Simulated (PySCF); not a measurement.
Geometry:
| atom | x (Å) | y (Å) | z (Å) |
| --- | --- | --- | --- |
| C1 | 2.434 | -1.131 | -0.126 |
| C2 | 1.323 | -0.127 | 0.017 |
| C3 | 1.844 | 1.236 | 0.381 |
| C4 | 0.016 | -0.426 | -0.159 |
| C5 | -0.459 | -1.796 | -0.564 |
| C6 | -1.097 | 0.593 | 0.026 |
| C7 | -1.620 | 1.095 | -1.321 |
| C8 | -2.236 | 0.058 | 0.895 |
| H9 | 3.140 | -0.823 | -0.917 |
| H10 | 3.022 | -1.182 | 0.806 |
| H11 | 2.093 | -2.147 | -0.355 |
| H12 | 1.077 | 2.018 | 0.424 |
| H13 | 2.602 | 1.558 | -0.354 |
| H14 | 2.357 | 1.211 | 1.358 |
| H15 | -1.312 | -1.727 | -1.258 |
| H16 | -0.812 | -2.378 | 0.305 |
| H17 | 0.314 | -2.391 | -1.065 |
| H18 | -0.684 | 1.463 | 0.557 |
| H19 | -2.424 | 1.836 | -1.182 |
| H20 | -0.817 | 1.567 | -1.907 |
| H21 | -2.035 | 0.272 | -1.926 |
| H22 | -2.963 | 0.857 | 1.110 |
| H23 | -1.860 | -0.325 | 1.856 |
| H24 | -2.785 | -0.757 | 0.399 |

Theoretical values (PySCF 2.14): structure optimised with PBE0-D3(BJ)/def2-SVP, shieldings: GIAO PBE/pcSseg-1. One conformer, non-relativistic, gas phase, equivalent nuclei averaged.

Q: Predict the 2D correlation tables (HSQC, COSY, HMBC).

A: 

HSQC (one-bond C–H):
```tsv
δH	δC
3.03 (H18)	34.8 (C6)
1.79 (H12/H13/H14)	20.9 (C3)
1.75 (H9/H10/H11)	22.2 (C1)
1.69 (H15/H16/H17)	13.7 (C5)
0.95 (H19/H20/H21/H22/H23/H24)	22.5 (C7/C8)
```

COSY cross peaks (H two or three bonds apart, from the bond graph; peaks can be absent where the dihedral angle is near 90°):
```tsv
δH	δH
3.03 (H18)	0.95 (H19/H20/H21/H22/H23/H24)
```

HMBC (two and three bonds, from the bond graph):
```tsv
δH	δC
3.03 (H18)	139.5 (C4), 129.6 (C2), 22.5 (C7/C8), 13.7 (C5)
1.79 (H12/H13/H14)	139.5 (C4), 129.6 (C2), 22.2 (C1)
1.75 (H9/H10/H11)	139.5 (C4), 129.6 (C2), 20.9 (C3)
1.69 (H15/H16/H17)	139.5 (C4), 129.6 (C2), 34.8 (C6)
0.95 (H19/H20/H21/H22/H23/H24)	139.5 (C4), 34.8 (C6), 22.5 (C7/C8)
```

References, each an isolated molecule treated in the same way: $^{1}$H (31.20 ppm), $^{13}$C (180.03 ppm) vs TMS.

Short H···H contacts in this conformer between protons four or more bonds apart (candidates for NOE cross peaks, intensity ∝ r⁻⁶): H12···H18 1.85 Å, H11···H17 1.93 Å, H15···H21 2.23 Å, H9···H13 2.51 Å.

Shifts are as computed. Against solution values, carbons near 30 ppm lie about +2 ppm off and those near 130 ppm about +2 ppm. Of 1211 compounds with measured shifts, 218 miss one by over three times the rms of a fit or turn the order of signals round; such compounds aren't used in these exercises.

Run time: the PBE/pcSseg-1 NMR shielding run behind this (24 atoms in its input) took 45 s of wall time on one thread (processor not recorded).
